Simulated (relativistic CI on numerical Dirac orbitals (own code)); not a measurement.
# Es XX: computed level list

Computed by Dirac-Coulomb-Breit CI, orbitals from a KLI potential per configuration, a model potential for QED, unscaled Slater integrals (own radial code, finite nucleus).

Configurations in the expansion (outside the closed core [Kr] 4d10 4f14 5s2): 5p⁶5d¹⁰6s², 5p⁶5d¹⁰6s5f, 5p⁶5d¹⁰6s6p, 5p⁶5d¹⁰6s6d, 5p⁶5d⁹6s²5f, 5p⁶5d¹⁰6s6f, 5p⁶5d¹⁰5f6d, 5p⁶5d¹⁰6p6d, 5p⁶5d¹⁰5f5g, 5p⁶5d¹⁰6s6g, 5p⁶5d¹⁰6s5g, 5p⁶5d¹⁰5g6p, 5p⁶5d¹⁰6s7s, 5p⁶5d⁹6s²5g, 5p⁶5d⁹6s²6p, 5p⁶5d¹⁰6s7p, 5p⁵5d¹⁰6s²5f, 5p⁶5d¹⁰5f6g, 5p⁶5d¹⁰6p6g, 5p⁶5d¹⁰5f², 5p⁶5d⁹5f³, 5p⁶5d¹⁰6p², 5p⁶5d⁹5f6p², 5p⁶5d¹⁰5f6p, 5p⁶5d⁹5f²6p, 5p⁶5d¹⁰6d², 5p⁶5d⁹5f6d², 5p⁶5d¹⁰5g², 5p⁶5d⁹5f5g², 5p⁶5d¹⁰5f6f, 5p⁶5d⁹5f²6f. Double excitations out of closed p, d and f shells are left out; levels of such configurations are missing from the list, as are those of other unlisted configurations, and high levels can miss mixing partners. Some configurations lack a partner that the ground configuration has and come out too high, among them 5p⁶5d⁹6s²5g, 5p⁶5d⁹6s²6p, 5p⁵5d¹⁰6s²5f.

```tsv
No.	Configuration	Term	J	E (cm⁻¹)	%	Landé g	jj configuration (%)
1	5p⁶5d¹⁰6s²	¹S	0	0	99		closed (99)
2	5p⁶5d¹⁰6s5f	³F°	2	143304	99	0.664	6s 5f5/2 (99)
3	5p⁶5d¹⁰6s5f	³F°	3	147321	79	1.065	6s 5f5/2 (93)
4	5p⁶5d¹⁰6s5f	³F°	4	166416	99	1.249	6s 5f7/2 (99)
5	5p⁶5d¹⁰6s5f	¹F°	3	175983	79	1.016	6s 5f7/2 (93)
6	5p⁶5d¹⁰6s6p	³P°	0	218776	100		6s 6p1/2 (100)
7	5p⁶5d¹⁰6s6p	³P°	1	235197	74	1.371	6s 6p1/2 (98)
8	5p⁶5d¹⁰5f²	³H	4	319461	84	0.833	5f5/2^2 (99)
9	5p⁶5d¹⁰5f²	³F	2	329923	80	0.735	5f5/2^2 (91)
10	5p⁶5d¹⁰5f²	³H	5	340702	100	1.032	5f5/2 5f7/2 (100)
11	5p⁶5d¹⁰5f²	¹G	4	346517	46	1.071	5f5/2 5f7/2 (98)
12	5p⁶5d¹⁰5f²	³F	3	347355	100	1.082	5f5/2 5f7/2 (100)
13	5p⁶5d¹⁰5f²	³H	6	356992	86	1.141	5f7/2^2 (51)
14	5p⁶5d¹⁰5f²	³P	0	361256	86		5f5/2^2 (88)
15	5p⁶5d¹⁰5f²	¹D	2	365418	45	1.142	5f5/2 5f7/2 (86)
16	5p⁶5d¹⁰5f²	³F	4	370886	59	1.141	5f7/2^2 (100)
17	5p⁶5d¹⁰5f²	³P	1	373721	100	1.500	5f5/2 5f7/2 (100)
18	5p⁶5d¹⁰5f²	¹I	6	379797	86	1.022	5f5/2 5f7/2 (51)
19	5p⁶5d¹⁰5f²	³P	2	390857	59	1.281	5f7/2^2 (92)
20	5p⁶5d¹⁰5f6p	³G	3	413665	72	0.827	5f5/2 6p1/2 (100)
21	5p⁶5d¹⁰5f6p	³F	2	426652	49	0.871	5f5/2 6p1/2 (97)
22	5p⁶5d¹⁰5f²	¹S	0	427877	84		5f7/2^2 (88)
23	5p⁶5d¹⁰5f6p	³D	3	443365	50	1.189	5f7/2 6p1/2 (100)
24	5p⁶5d¹⁰5f6p	³G	4	446061	43	1.088	5f7/2 6p1/2 (99)
25	5p⁶5d¹⁰6s6p	³P°	2	472063	99	1.500	6s 6p3/2 (99)
26	5p⁶5d¹⁰6s6p	¹P°	1	504015	73	1.127	6s 6p3/2 (97)
27	5p⁶5d¹⁰6p²	³P	0	535049	70		6p1/2^2 (97)
28	5p⁶5d¹⁰5f6p	³F	3	657023	43	0.976	5f5/2 6p3/2 (99)
29	5p⁶5d¹⁰5f6p	³F	2	666646	47	0.909	5f5/2 6p3/2 (99)
30	5p⁶5d¹⁰5f6p	³G	4	668028	57	1.086	5f5/2 6p3/2 (87)
31	5p⁶5d¹⁰5f6p	³D	1	676297	100	0.497	5f5/2 6p3/2 (100)
32	5p⁶5d¹⁰5f6p	³D	3	686819	47	1.169	5f7/2 6p3/2 (99)
33	5p⁶5d¹⁰5f6p	³G	5	687403	100	1.199	5f7/2 6p3/2 (100)
34	5p⁶5d¹⁰5f6p	¹G	4	687572	51	1.121	5f7/2 6p3/2 (87)
35	5p⁶5d¹⁰5f6p	¹D	2	703835	56	1.055	5f7/2 6p3/2 (98)
36	5p⁶5d¹⁰6p²	³P	1	762510	100	1.500	6p1/2 6p3/2 (100)
37	5p⁶5d¹⁰6p²	¹D	2	767196	60	1.158	6p1/2 6p3/2 (92)
38	5p⁶5d¹⁰6s6d	³D	1	891830	100	0.498	6s 6d3/2 (100)
39	5p⁶5d¹⁰6s6d	³D	2	899444	81	1.146	6s 6d3/2 (91)
40	5p⁶5d¹⁰6s6d	³D	3	934865	100	1.333	6s 6d5/2 (100)
41	5p⁶5d¹⁰6s6d	¹D	2	949085	64	1.114	6s 6d5/2 (79)
42	5p⁶5d¹⁰6p²	³P	2	1032171	48	1.243	6p3/2^2 (85)
43	5p⁶5d¹⁰5f6d	³F°	2	1036654	63	0.804	5f5/2 6d3/2 (98)
44	5p⁶5d¹⁰5f6d	³H°	4	1037047	72	0.860	5f5/2 6d3/2 (97)
45	5p⁶5d¹⁰5f6d	³G°	3	1037570	75	0.816	5f5/2 6d3/2 (97)
```

Energies count from the lowest computed level; ° marks odd parity. Filled j subshells are mostly left out of the jj labels.

The mean weight of the leading LS term, summed over parents, in these 45 levels is 75 %, and that of the leading jj configuration (from the same eigenvectors) 94 %, so jj coupling describes them better and the LS labels are nominal.

At this charge transitions that keep the count of f electrons are usually good to a few per cent. Terms inside the open d or f shell come out 10 to 20 % too wide with unscaled integrals. Levels that differ in their count of f electrons can be misplaced by several ten thousand cm⁻¹, since the correlation energy of f electrons is missing or only estimated; rates across such gaps can be off by orders of magnitude.

LS names give the leading component of a level, which can be under half, so a name can repeat, a term be missing and a line seem to break the LS rules.

Cost: the run behind this needed 7 s on one thread of Intel Xeon 6975P-C (Granite Rapids). The host was shared, so the time is rough.
